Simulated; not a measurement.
Saddle point of CH4BCl3, closed shell (BCl₃ ([Cl][B]([Cl])[Cl]) + CH₄ → CH₃BCl₂ ([CH3][B]([Cl])[Cl]) + HCl; bonds formed: B1–C6, Cl2–H5; bonds broken: B1–Cl2, H5–C6), PBE0-D4/def2-TZVP structure:

```
9
angstrom
B -0.3781 -0.7072 0.1981
Cl -2.1805 0.2569 -0.3255
Cl -0.1353 -2.0375 -0.9508
Cl -0.4512 -1.0600 1.9356
H -0.6765 0.6461 -0.2924
C 0.7075 0.5886 -0.1221
H 0.6799 1.4547 0.5421
H 1.5665 -0.0168 0.1785
H 0.8676 0.8751 -1.1634
```

Energies are electronic, without zero-point energy. Barriers and step energies count from the start structure reached by relaxing down the imaginary mode; all methods use the PBE0-D4 structures, on which another method's saddle can fall below an end. Basis: def2-TZVPP, with def2-QZVPP for the basis limit; cores frozen in the correlated methods. B3LYP uses VWN-RPA correlation. Extrapolation: Hartree–Fock as exp(−7.88 √X), correlation as X^−2.97.

```
      method  barrier (eV)  step energy (eV)
       SPW92         1.366             0.608
      PBE-D4         1.805             0.675
     BLYP-D4         2.107             0.680
   r2SCAN-D4         1.949             0.688
      B97M-V         2.181             0.684
     PBE0-D4         1.937             0.653
    B3LYP-D4             ?             0.663
  r2SCAN0-D4         2.031             0.666
    BHLYP-D4         2.391             0.647
CAM-B3LYP-D4         2.225             0.635
     wB97X-V         2.156             0.641
     wB97M-V             ?             0.643
      B2PLYP         2.259             0.686
    PBE-QIDH         2.054             0.666
  RPA on PBE             ?             0.660
          HF         3.039             0.651
         MP2         2.079             0.695
        CCSD         2.348             0.630
     CCSD(T)         2.215             0.648
```

Problem. Fill in the withheld barriers. (An estimate is asked for; the value comes from the calculation.)

Solution. By the calculation: RPA on PBE 2.246; wB97M-V 2.120; B3LYP-D4 2.199 eV. Each is the energy of the saddle less that of the start structure, by the same method.

For comparison, the barrier by CCSD(T) at an estimated basis limit (MP2 extrapolated from triple and quadruple zeta, plus CCSD(T) − MP2 in triple zeta) is 2.148 eV.

The T1 diagnostic stays at or below 0.011. The start structure is not quite a true minimum (one mode of 43i cm⁻¹). The end structure is not quite a true minimum (one mode of 39i cm⁻¹).

Labels in which every atom is bracketed show which atoms are joined, not bond orders.

For scale, one of the runs: CCSD(T)/def2-TZVPP, 244 basis functions, launched by `dft run in.yaml --threads 4 --pin off --events-out ev --progress --plain --max-ram 9574MiB`. The run took 2.4 min on 4 CPU threads of an Arm Neoverse V1 (shared host), with 4.6 GiB of host memory at its peak.
